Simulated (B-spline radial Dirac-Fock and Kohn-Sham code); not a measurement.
## Scattering functions of Sg⁷⁴⁺

System: the Sg⁷⁴⁺ ion, 1s2 2s2 2p6 3s2 3p6 3d10 4s2 4p2 (predicted ground configuration).

Input file task.json (cfg lists n, l and occupation; rrms is the nuclear radius in fm):

```json
{"items": [{
  "Z": 106,
  "q": 74,
  "cfg": [[1, 0, 2], [2, 0, 2], [2, 1, 6], [3, 0, 2], [3, 1, 6], [3, 2, 10], [4, 0, 2], [4, 1, 2]],
  "A": 269,
  "rrms": 5.9666,
  "do": ["scatter"],
  "s": [0.0, 0.05, 0.1, 0.15, 0.2, 0.25, 0.3, 0.35, 0.4, 0.45, 0.5, 0.6, 0.7, 0.8, 0.9, 1.0, 1.1, 1.2, 1.4, 1.6, 1.8, 2.0, 2.5, 3.0, 3.5, 4.0, 5.0, 6.0],
  "pz": [0, 0.1, 0.2, 0.3, 0.4, 0.5, 0.6, 0.8, 1.0, 1.2, 1.4, 1.6, 1.8, 2.0, 2.5, 3.0, 4.0, 5.0, 7.0, 10.0, 15.0, 20.0, 30.0, 40.0, 60.0, 100.0],
  "hv_scatter": [2000, 5000, 10000, 17479.3, 20000, 30000, 100000, 1000000]
}]}
```

Launch: `python xray_run.py task.json out`

Model: configuration-average Dirac-Fock orbitals. Program: a radial B-spline solver. f₀ is the Fourier transform of the spherical electron density, S the Waller-Hartree incoherent function, and s = sin θ/λ. The electron scattering factor follows from the Mott-Bethe formula f_e = 0.023934 Å⁻¹·(Z − f₀)/s².

```
s (Å⁻¹)      f₀       S  f_e (Å)
      0  32.000   0.000        –
   0.05  31.990   0.011  708.544
    0.1  31.959   0.044  177.210
   0.15  31.908   0.098   78.814
    0.2  31.837   0.174   44.376
   0.25  31.746   0.271   28.435
    0.3  31.635   0.387   19.776
   0.35  31.505   0.523   14.555
    0.4  31.357   0.678   11.166
   0.45  31.190   0.849    8.842
    0.5  31.006   1.038    7.180
    0.6  30.587   1.458    5.014
    0.7  30.105   1.930    3.707
    0.8  29.568   2.442    2.858
    0.9  28.981   2.986    2.276
      1  28.351   3.551    1.858
    1.1  27.686   4.130    1.549
    1.2  26.992   4.715    1.313
    1.4  25.547   5.881    0.982
    1.6  24.065   7.015    0.766
    1.8  22.588   8.101    0.616
      2  21.150   9.133    0.508
    2.5  17.851  11.489    0.338
      3  15.060  13.562    0.242
    3.5  12.747  15.387    0.182
      4  10.843  17.003    0.142
      5   8.064  19.774    0.094
      6   6.394  22.053    0.066
```

f₀ starts at the number of electrons, 32, and has fallen to half at s ≈ 2.83 Å⁻¹. The sum of ⟨r²⟩ over the electrons is 0.5561 bohr². For an ion f_e diverges as s goes to zero, because of the net charge.

Values without a named source are computed, but for edge energies of neutral atoms, which are taken from tables.
